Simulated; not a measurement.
Calculated with an electronic-structure code (gas phase, PBE0-D4/def2-TZVP geometries, no zero-point term in ΔE). CCSD(T)/CBS is the MP2 limit (def2-TZVPP, def2-QZVPP) plus CCSD(T) − MP2 in def2-TZVPP, frozen cores. DFT in def2-TZVPP. B3LYP here is the variant with VWN-RPA as its local correlation; programs differ in this. For Br outer-core shells are correlated without core-valence functions, which leaves a few kJ/mol of doubt a bond. Scalar relativity is left out up to krypton. One conformer a species, not always the lowest. Close contacts that the SMILES don't draw, and that count in the energies: H···Si 1.63 Å in `N[Si@@H]1[SiH2][C@H]1F`; H···Si 1.62 Å in `C[Si@H]1[SiH2][C@H]1F`.

`N[Si@@H]1[SiH2][C@H]1F` + `C[Si](F)(Cl)Br` → `C[Si@H]1[SiH2][C@H]1F` + `N[Si](F)(Cl)Br`  (redistribution)

Is it downhill or uphill in electronic energy at CCSD(T)/CBS, and by how much? (Estimate.)

Computed: Downhill: ΔE = -18.6 kJ/mol.

What do these levels give: PBE-D4, ωB97X-V, B2PLYP, B3LYP, HF/def2-TZVPP, SCS-MP2/def2-TZVPP, CCSD/def2-TZVPP, CCSD(T)/def2-TZVPP, HF/def2-QZVPP, HF/CBS(def2), MP2/CBS(def2), CCSD/CBS(def2)? (An estimate is asked.)

Computed: PBE-D4 -17.6, ωB97X-V -18.6, B2PLYP -17.4, B3LYP -15.8, HF/def2-TZVPP -16.6, SCS-MP2/def2-TZVPP -17.3, CCSD/def2-TZVPP -18.0, CCSD(T)/def2-TZVPP -18.3, HF/def2-QZVPP -16.5, HF/CBS(def2) -16.5, MP2/CBS(def2) -19.5, CCSD/CBS(def2) -18.3 kJ/mol.

Largest T1 diagnostic among the species: 0.015.

Wall times of runs on species here (7 to 12 atoms): PBE-D4/def2-TZVPP single point (4 runs), 2.5 to 2.6 s each; wB97X-V/def2-TZVPP single point (4 runs), 7.5 to 9 s each; PBE0-D4/def2-TZVP relaxation (4 runs), 30 to 47 s each; CCSD(T)/def2-TZVPP single point (4 runs), 2.6 to 3.4 min each. They ran on 4 threads of AMD EPYC 7R43 or Arm Neoverse V2 (where recorded). Some hosts were shared with other jobs. The program was a development build.
